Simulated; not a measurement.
The numbers below are computed, except where a source is named.
Ra+, 87 electrons, occupied as [Rn] 7s1.

Code: a radial shooting solver on a logarithmic mesh with Libxc functionals. Model: Dirac Kohn-Sham, PBE, spin-unpolarised, spherical densities, point nucleus; speed of light set to 685.18 atomic units (5 times the physical value, a model run).

Energy parts (hartree):
total: -23160.5869
kinetic: 23281.8423
electron-nucleus: -55078.9971
Hartree: 9042.7779
exchange-correlation: -406.2100

Orbitals (lengths in bohr, moments of r in powers of bohr; r(max) is where P^2 peaks; r(90%) holds 90 % of the orbital's charge):
orbital,occ.,eigenvalue (hartree),r(90%),r(max)
1s1/2,2,-3379.461,0.0304,0.01132
2s1/2,2,-581.3971,0.110,0.06147
2p1/2,2,-561.4707,0.0975,0.04750
2p3/2,4,-558.0706,0.0979,0.04780
3s1/2,2,-143.8589,0.261,0.1669
3p1/2,2,-134.2384,0.253,0.1564
3p3/2,4,-133.4783,0.254,0.1570
3d3/2,4,-115.5964,0.229,0.1226
3d5/2,6,-115.3888,0.229,0.1228
4s1/2,2,-35.01645,0.551,0.3666
4p1/2,2,-30.66277,0.557,0.3638
4p3/2,4,-30.47208,0.559,0.3649
4d3/2,4,-22.42145,0.572,0.3535
4d5/2,6,-22.37448,0.573,0.3539
4f5/2,6,-11.32690,0.592,0.3044
4f7/2,8,-11.31405,0.592,0.3046
5s1/2,2,-7.39191,1.15,0.7696
5p1/2,2,-5.78494,1.22,0.7982
5p3/2,4,-5.74301,1.23,0.8007
5d3/2,4,-3.00657,1.44,0.8777
5d5/2,6,-2.99842,1.44,0.8786
6s1/2,2,-1.24400,2.66,1.701
6p1/2,2,-0.82497,3.06,1.887
6p3/2,4,-0.81877,3.08,1.894
7s1/2,1,-0.25694,6.75,4.249

The highest occupied level is 7s1/2 at -6.992 eV. The density falls to 0.001 e/bohr^3 at r = 4.89 bohr.

Time and hardware: the calculation behind this took 0.14 s of wall time on one thread (processor not recorded).
